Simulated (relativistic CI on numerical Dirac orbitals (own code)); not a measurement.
Method of calculation: Dirac-Coulomb-Breit CI, orbitals from a KLI potential per configuration, QED by a radiative potential, unscaled Slater integrals (own radial code, finite nucleus).

CI space (outside the closed core [Ar] 3d10): 4s²4p⁶4d⁸, 4s²4p⁶4d⁷4f, 4s²4p⁵4d⁹, 4s²4p⁵4d⁸4f, 4s4p⁶4d⁹, 4s4p⁶4d⁸4f, 4s²4p⁶4d⁷5s, 4s²4p⁶4d⁶4f5s, 4s²4p⁶4d⁷5p, 4s²4p⁵4d⁸5s, 4s²4p⁶4d⁶5s5p, 4s²4p⁶4d⁷5f, 4p⁶4d⁹4f, 4s²4p⁶4d⁷6p, 4s4p⁶4d⁸5p, 4p⁶4d⁹5p, 4p⁶4d¹⁰, 4p⁵4d¹⁰4f, 4p⁶4d⁹5s, 4p⁵4d¹⁰5s, 4p⁵4d⁹4f5s. Double excitations out of closed p, d and f shells are left out; levels of such configurations are missing from the list, as are those of other unlisted configurations, and high levels can miss mixing partners.

At this charge energies of transitions that change n are usually good to better than 1 %, and those within a shell (Δn = 0) to a few per cent.

Outline of the computed level scheme of Ts LXXIV. Lowest level of each configuration: 4s²4p⁶4d⁸ ³F4 at 0.000 eV; 4s²4p⁶4d⁷4f ³G°4 at 398.287 eV; 4s²4p⁵4d⁹ ³F°4 at 553.914 eV.

Some strong electric-dipole decays among the lowest 45 levels: 4s²4p⁶4d⁷4f ³G°5 → 4s²4p⁶4d⁸ ³F4 (2.3e+12 s⁻¹); 4s²4p⁶4d⁷4f ³F°3 → 4s²4p⁶4d⁸ ¹D2 (2.1e+12 s⁻¹); 4s²4p⁶4d⁷4f ³D°1 → 4s²4p⁶4d⁸ ¹S0 (1.4e+12 s⁻¹); 4s²4p⁶4d⁷4f ³F°4 → 4s²4p⁶4d⁸ ³F4 (1.2e+12 s⁻¹); 4s²4p⁵4d⁹ ¹D°2 → 4s²4p⁶4d⁸ ¹D2 (1.1e+12 s⁻¹); 4s²4p⁶4d⁷4f ³P°1 → 4s²4p⁶4d⁸ ¹D2 (8.5e+11 s⁻¹); 4s²4p⁶4d⁷4f ³D°2 → 4s²4p⁶4d⁸ ¹D2 (6.8e+11 s⁻¹); 4s²4p⁵4d⁹ ³F°4 → 4s²4p⁶4d⁸ ³F4 (5.9e+11 s⁻¹).

LS names give the leading component of a level, which can be under half, so a name can repeat, a term be missing and a line seem to break the LS rules.

The calculation behind this took 3.2 s (wall time) on one thread of Arm Neoverse V1. The host was shared with other jobs, which can slow a run.
